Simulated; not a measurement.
Nudged elastic band run: CH₄F₂GeO₂

Input:

```yaml
crystal:
  periodic: [false, false, false]
  atoms:
    - { symbol: O, position_ang: [-0.221416, -0.074253, 1.737642] }
    - { symbol: C, position_ang: [-1.005626, 0.106975, 0.618488] }
    - { symbol: F, position_ang: [-1.312485, -1.145941, 0.095806] }
    - { symbol: O, position_ang: [-0.326979, 0.841868, -0.294149] }
    - { symbol: Ge, position_ang: [1.164864, 0.203732, -1.07726] }
    - { symbol: F, position_ang: [0.656115, -0.411374, -2.624389] }
    - { symbol: H, position_ang: [-0.691963, -0.646996, 2.360451] }
    - { symbol: H, position_ang: [-1.97358, 0.596874, 0.836666] }
    - { symbol: H, position_ang: [1.773622, -0.962951, -0.299002] }
    - { symbol: H, position_ang: [2.020649, 1.440965, -1.351353] }
basis:
  gaussian: { orbitals: def2-SVP }
hamiltonian:
  xc: b3lyp
  dispersion: d4
neb:
  order_check: false
  images: 5
  f_tol: 0.05
  max_iterations: 60
  final_atoms:
    - { symbol: O, position_ang: [-1.00575732, 0.91497775, 1.15663442] }
    - { symbol: C, position_ang: [-0.33993729, -0.19723251, 0.72330035] }
    - { symbol: F, position_ang: [-0.16706435, -1.07859956, 1.75442367] }
    - { symbol: O, position_ang: [0.91341869, 0.23355616, 0.2855101] }
    - { symbol: Ge, position_ang: [1.29341323, 0.25237451, -1.98550557] }
    - { symbol: F, position_ang: [-0.49753533, 0.15923545, -2.13988169] }
    - { symbol: H, position_ang: [-1.91753264, 0.68505498, 1.38389285] }
    - { symbol: H, position_ang: [-0.8232877, -0.72601365, -0.11153685] }
    - { symbol: H, position_ang: [1.4864599, -1.34249999, -1.82981665] }
    - { symbol: H, position_ang: [1.14102382, 1.04804587, 0.76587936] }
  initial_path:
    images:
      - { positions_ang: [[-0.221416, -0.074253, 1.737642], [-1.005626, 0.106975, 0.618488], [-1.312485, -1.145941, 0.095806], [-0.326979, 0.841868, -0.294149], [1.164864, 0.203732, -1.07726], [0.656115, -0.411374, -2.624389], [-0.691963, -0.646996, 2.360451], [-1.97358, 0.596874, 0.836666], [1.773622, -0.962951, -0.299002], [2.020649, 1.440965, -1.351353]] }
      - { positions_ang: [[-0.48975449, 0.1304036, 1.76300955], [-0.83094564, 0.05504675, 0.64524036], [-0.85609863, -1.17761997, 0.43203173], [-0.02069549, 0.83302897, -0.13595915], [1.14359011, 0.17568992, -1.18443547], [0.38220918, -0.17909868, -2.61494144], [-1.05093951, -0.43886617, 2.27762492], [-1.72488832, 0.32030467, 0.53322203], [1.68207852, -1.08850377, -0.59065219], [1.84864527, 1.31851368, -1.12224034]] }
      - { positions_ang: [[-0.75809297, 0.3350602, 1.7883771], [-0.65626528, 0.00311851, 0.67199272], [-0.39971226, -1.20929894, 0.76825745], [0.28558802, 0.82418994, 0.0222307], [1.12231622, 0.14764784, -1.29161095], [0.10830335, 0.05317663, -2.60549387], [-1.40991603, -0.23073634, 2.19479884], [-1.47619664, 0.04373534, 0.22977806], [1.59053504, -1.21405655, -0.88230238], [1.67664154, 1.19606236, -0.89312767]] }
      - { positions_ang: [[-1.02643146, 0.5397168, 1.81374465], [-0.48158493, -0.04880974, 0.69874508], [0.05667412, -1.2409779, 1.10448318], [0.59187154, 0.8153509, 0.18042056], [1.10104234, 0.11960576, -1.39878642], [-0.16560247, 0.28545195, -2.59604631], [-1.76889254, -0.02260651, 2.11197277], [-1.22750497, -0.23283398, -0.07366592], [1.49899156, -1.33960932, -1.17395258], [1.50463782, 1.07361105, -0.66401501]] }
      - { positions_ang: [[-1.01954008, 0.66480379, 1.59470791], [-0.43436905, -0.09828399, 0.70693017], [-0.01790537, -1.18685179, 1.32113001], [0.69905392, 0.62141932, 0.2154504], [1.16516597, 0.16386201, -1.59435947], [-0.27624676, 0.24337978, -2.44399143], [-1.81843924, 0.21328065, 1.86927946], [-1.09276588, -0.39722721, -0.08628956], [1.49481434, -1.34057288, -1.39257393], [1.38343315, 1.06508932, -0.18738355]] }
      - { positions_ang: [[-1.0126487, 0.78989077, 1.37567116], [-0.38715317, -0.14775825, 0.71511526], [-0.09248486, -1.13272567, 1.53777684], [0.80623631, 0.42748774, 0.25048025], [1.2292896, 0.20811826, -1.78993252], [-0.38689105, 0.20130762, -2.29193656], [-1.86798594, 0.44916781, 1.62658616], [-0.95802679, -0.56162043, -0.09891321], [1.49063712, -1.34153644, -1.61119529], [1.26222848, 1.05656759, 0.28924791]] }
      - { positions_ang: [[-1.00575732, 0.91497775, 1.15663442], [-0.33993729, -0.19723251, 0.72330035], [-0.16706435, -1.07859956, 1.75442367], [0.91341869, 0.23355616, 0.2855101], [1.29341323, 0.25237451, -1.98550557], [-0.49753533, 0.15923545, -2.13988169], [-1.91753264, 0.68505498, 1.38389285], [-0.8232877, -0.72601365, -0.11153685], [1.4864599, -1.34249999, -1.82981665], [1.14102382, 1.04804587, 0.76587936]] }
```

Run as:

```bash
$ dft run input.yaml --threads 2 --pin off --max-ram 3072MiB --backend cpu --events-out ev --progress --plain --runs-dir out
```

Output, in part (warnings, iteration lines, the closing report on the highest movable image, with atoms numbered from 0):

```
NEB end point (image 0): max|allowed force component| = 1.306e-2 eV/Å (the criterion of neb.relax_end_points is 1.000e-2)
NEB end point (image 6): max|allowed force component| = 1.067e-2 eV/Å (the criterion of neb.relax_end_points is 1.000e-2)
NEB iter   1: max|band force component| = 1.695e1 eV/Å  barrier→ = 5.9582 eV  barrier← = 5.0978 eV  Δτ_max = 0.1986 Å  (189 SCF iters)
NEB iter   2: max|band force component| = 3.725e0 eV/Å  barrier→ = 2.9365 eV  barrier← = 2.0760 eV  Δτ_max = 0.1988 Å  (170 SCF iters)
NEB iter   3: max|band force component| = 1.988e0 eV/Å  barrier→ = 2.5935 eV  barrier← = 1.7331 eV  Δτ_max = 0.2000 Å  (150 SCF iters)
NEB iter   4: max|band force component| = 1.322e0 eV/Å  barrier→ = 2.3216 eV  barrier← = 1.4612 eV  Δτ_max = 0.2000 Å  (152 SCF iters)
NEB iter   5: max|band force component| = 1.223e0 eV/Å  barrier→ = 1.7886 eV  barrier← = 0.9282 eV  Δτ_max = 0.2000 Å  (154 SCF iters)
NEB iter   6: max|band force component| = 1.412e0 eV/Å  barrier→ = 1.6496 eV  barrier← = 0.7892 eV  Δτ_max = 0.0912 Å  (144 SCF iters)
NEB iter   7: max|band force component| = 8.587e-1 eV/Å  barrier→ = 1.4150 eV  barrier← = 0.5546 eV  CI = image 4  Δτ_max = 0.1005 Å  (146 SCF iters)
NEB iter   8: max|band force component| = 1.541e0 eV/Å  barrier→ = 1.6140 eV  barrier← = 0.7536 eV  CI = image 4  Δτ_max = 0.1989 Å  (147 SCF iters)
NEB iter   9: max|band force component| = 1.608e0 eV/Å  barrier→ = 2.0639 eV  barrier← = 1.2035 eV  CI = image 4  Δτ_max = 0.1954 Å  (145 SCF iters)
NEB iter  10: max|band force component| = 1.722e0 eV/Å  barrier→ = 2.5567 eV  barrier← = 1.6963 eV  CI = image 4  Δτ_max = 0.2000 Å  (149 SCF iters)
NEB iter  11: max|band force component| = 1.620e0 eV/Å  barrier→ = 2.6202 eV  barrier← = 1.7598 eV  CI = image 4  Δτ_max = 0.1919 Å  (145 SCF iters)
NEB iter  12: max|band force component| = 1.138e0 eV/Å  barrier→ = 2.7619 eV  barrier← = 1.9015 eV  CI = image 4  Δτ_max = 0.2000 Å  (150 SCF iters)
NEB iter  13: max|band force component| = 1.706e0 eV/Å  barrier→ = 2.5306 eV  barrier← = 1.6701 eV  CI = image 4  Δτ_max = 0.1002 Å  (148 SCF iters)
NEB iter  14: max|band force component| = 1.534e0 eV/Å  barrier→ = 2.4140 eV  barrier← = 1.5536 eV  CI = image 4  Δτ_max = 0.2000 Å  (146 SCF iters)
NEB iter  15: max|band force component| = 1.733e0 eV/Å  barrier→ = 2.4165 eV  barrier← = 1.5561 eV  CI = image 4  Δτ_max = 0.2000 Å  (149 SCF iters)
NEB iter  16: max|band force component| = 1.787e0 eV/Å  barrier→ = 2.4531 eV  barrier← = 1.5927 eV  CI = image 4  Δτ_max = 0.1964 Å  (154 SCF iters)
NEB iter  17: max|band force component| = 1.985e0 eV/Å  barrier→ = 2.2029 eV  barrier← = 1.3425 eV  CI = image 4  Δτ_max = 0.1989 Å  (153 SCF iters)
NEB iter  18: max|band force component| = 4.994e0 eV/Å  barrier→ = 1.9791 eV  barrier← = 1.1187 eV  CI = image 3  Δτ_max = 0.1936 Å  (149 SCF iters)
NEB iter  19: max|band force component| = 5.233e0 eV/Å  barrier→ = 2.2251 eV  barrier← = 1.3647 eV  CI = image 3  Δτ_max = 0.2000 Å  (154 SCF iters)
NEB iter  20: max|band force component| = 1.662e0 eV/Å  barrier→ = 2.5503 eV  barrier← = 1.6899 eV  CI = image 3  Δτ_max = 0.1994 Å  (158 SCF iters)
NEB iter  21: max|band force component| = 1.125e0 eV/Å  barrier→ = 2.8228 eV  barrier← = 1.9624 eV  CI = image 3  Δτ_max = 0.1947 Å  (161 SCF iters)
NEB iter  22: max|band force component| = 1.027e0 eV/Å  barrier→ = 2.7363 eV  barrier← = 1.8759 eV  CI = image 3  Δτ_max = 0.1990 Å  (155 SCF iters)
NEB iter  23: max|band force component| = 1.163e0 eV/Å  barrier→ = 2.6961 eV  barrier← = 1.8357 eV  CI = image 3  Δτ_max = 0.1000 Å  (155 SCF iters)
NEB iter  24: max|band force component| = 6.868e-1 eV/Å  barrier→ = 2.6629 eV  barrier← = 1.8025 eV  CI = image 3  Δτ_max = 0.1003 Å  (151 SCF iters)
NEB iter  25: max|band force component| = 8.545e-1 eV/Å  barrier→ = 2.6528 eV  barrier← = 1.7924 eV  CI = image 3  Δτ_max = 0.0498 Å  (150 SCF iters)
NEB iter  26: max|band force component| = 6.421e-1 eV/Å  barrier→ = 2.6451 eV  barrier← = 1.7847 eV  CI = image 3  Δτ_max = 0.0502 Å  (154 SCF iters)
NEB iter  27: max|band force component| = 4.560e-1 eV/Å  barrier→ = 2.6382 eV  barrier← = 1.7778 eV  CI = image 3  Δτ_max = 0.0501 Å  (152 SCF iters)
NEB iter  28: max|band force component| = 2.065e-1 eV/Å  barrier→ = 2.6325 eV  barrier← = 1.7720 eV  CI = image 3  Δτ_max = 0.1008 Å  (151 SCF iters)
NEB iter  29: max|band force component| = 3.712e-1 eV/Å  barrier→ = 2.6277 eV  barrier← = 1.7672 eV  CI = image 3  Δτ_max = 0.0499 Å  (148 SCF iters)
NEB iter  30: max|band force component| = 1.045e-1 eV/Å  barrier→ = 2.6251 eV  barrier← = 1.7647 eV  CI = image 3  Δτ_max = 0.1002 Å  (147 SCF iters)
NEB iter  31: max|band force component| = 2.809e-1 eV/Å  barrier→ = 2.6215 eV  barrier← = 1.7611 eV  CI = image 3  Δτ_max = 0.0500 Å  (150 SCF iters)
NEB iter  32: max|band force component| = 1.247e-1 eV/Å  barrier→ = 2.6217 eV  barrier← = 1.7613 eV  CI = image 3  Δτ_max = 0.1001 Å  (144 SCF iters)
NEB iter  33: max|band force component| = 1.341e0 eV/Å  barrier→ = 2.6211 eV  barrier← = 1.7606 eV  CI = image 3  Δτ_max = 0.0506 Å  (145 SCF iters)
NEB iter  34: max|band force component| = 2.735e-1 eV/Å  barrier→ = 2.6208 eV  barrier← = 1.7604 eV  CI = image 3  Δτ_max = 0.0759 Å  (135 SCF iters)
NEB iter  35: max|band force component| = 1.655e-1 eV/Å  barrier→ = 2.6206 eV  barrier← = 1.7602 eV  CI = image 3  Δτ_max = 0.0992 Å  (130 SCF iters)
NEB iter  36: max|band force component| = 5.820e-1 eV/Å  barrier→ = 2.6206 eV  barrier← = 1.7601 eV  CI = image 3  Δτ_max = 0.0501 Å  (130 SCF iters)
NEB iter  37: max|band force component| = 1.124e-1 eV/Å  barrier→ = 2.6205 eV  barrier← = 1.7601 eV  CI = image 3  Δτ_max = 0.0232 Å  (120 SCF iters)
NEB iter  38: max|band force component| = 6.036e-2 eV/Å  barrier→ = 2.6205 eV  barrier← = 1.7601 eV  CI = image 3  Δτ_max = 0.0425 Å  (130 SCF iters)
NEB iter  39: max|band force component| = 3.023e-1 eV/Å  barrier→ = 2.6205 eV  barrier← = 1.7600 eV  CI = image 3  Δτ_max = 0.0213 Å  (122 SCF iters)
NEB iter  40: max|band force component| = 4.442e-2 eV/Å  barrier→ = 2.6204 eV  barrier← = 1.7600 eV  CI = image 3  Δτ_max = 0.0000 Å  (271 SCF iters)
Total energy: -67133.25679570 eV, -2467.1016826863 hartree
Atom 0 at    -0.867876     0.571783     1.884332 Å, force     0.001266     0.000762    -0.000699 eV/Å
Atom 1 at    -0.575455    -0.092371     0.724109 Å, force    -0.000950     0.001239    -0.002125 eV/Å
Atom 2 at    -0.677664    -1.454582     0.909375 Å, force    -0.000407    -0.001065     0.000940 eV/Å
Atom 3 at     0.734622     0.187475     0.403111 Å, force     0.000532    -0.000762     0.004405 eV/Å
Atom 4 at     1.366913     0.198048    -1.528444 Å, force    -0.000510    -0.001117    -0.002371 eV/Å
Atom 5 at    -0.130459    -0.262945    -2.330665 Å, force     0.000229     0.000235    -0.000729 eV/Å
Atom 6 at    -1.799008     0.418438     2.097980 Å, force     0.000263     0.000003    -0.000149 eV/Å
Atom 7 at    -1.274375     0.148549    -0.102646 Å, force     0.000021    -0.000738    -0.000161 eV/Å
Atom 8 at     2.245822    -1.080381    -1.689980 Å, force     0.000475     0.000034    -0.000694 eV/Å
Atom 9 at     1.060681     1.314885    -0.364271 Å, force    -0.000920     0.001409     0.001582 eV/Å
Dipole moment:    -0.015008     0.305574    -0.136557 e Å
```

The run converged. Neighbouring images differ by up to 2.5 eV, so the band resolves the path poorly. A vibrational analysis at the climbing image gives one clearly imaginary mode, 1404i cm⁻¹: a first-order saddle point. The orbitals stay closed-shell, which can raise the energy where a bond breaks towards radicals; this wasn't checked here.

Final band (atoms are numbered from 1 in the order of the input):

```tsv
image	path coordinate (Å)	energy (kJ/mol)	Ge5–H10 (Å)	O4–H10 (Å)
0	0.00	0.0	1.53	2.64
1	1.61	6.1	1.53	2.60
2	3.22	13.9	1.53	2.59
3	4.83	252.8	1.64	1.40
4	6.74	130.2	2.30	0.98
5	8.65	88.4	2.99	0.97
6	10.57	83.0	2.87	0.97
```

Run time: 4.5 min on 2 threads of AMD EPYC 9R45 96-Core Processor (Zen 5), with other jobs on the host, peak memory 0.37 GiB.
